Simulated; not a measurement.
Consider the redistribution: `CS[SiH](F)[SiH3]` + `N[Si](N)(O)F` → `CS[SiH](N)[SiH3]` + `N[Si](O)(F)F`.

Computed with an electronic-structure code on PBE0-D4/def2-TZVP structures; ΔE is electronic, products minus reactants. CCSD(T)/CBS adds triple-zeta CCSD(T) − MP2 to the extrapolated MP2 energy (def2 sets, frozen cores). DFT in def2-TZVPP. One conformer a species, not always the lowest.

Q: Is it downhill or uphill in electronic energy at CCSD(T)/CBS, and by how much? (Estimate.)

A: the program gave: Downhill: ΔE = -0.04 eV.

Q: What do these levels give: PBE-D4, ωB97M-V, r2SCAN, PBE0, MP2/def2-TZVPP, CCSD/CBS(def2)? (Best estimate.)

A: Computed: PBE-D4 -0.01, ωB97M-V -0.01, r2SCAN -0.02, PBE0 -0.01, MP2/def2-TZVPP -0.06, CCSD/CBS(def2) -0.03 eV.

Largest T1 diagnostic among the species: 0.012.

In def2-TZVPP, CCSD(T) changes the Hartree–Fock value by −0.04 eV (the triples alone add −0.01 eV) and MP2 changes it by −0.05 eV. The D4 term adds −0.04 eV with B3LYP and −0.03 eV with PBE0; it sums over pairs of atoms, weighted by their polarisabilities, and B3LYP, whose exchange is more repulsive, gets the larger term.

B3LYP here is the variant with VWN-RPA as its local correlation; programs differ in this.

Wall-clock times of runs on species here: PBE0-D4/def2-TZVP vibrational analysis (2 runs), 1.7 to 1.9 min each. They ran on 2 to 4 threads of Arm Neoverse V1 (where recorded). Some shared hosts; development build.
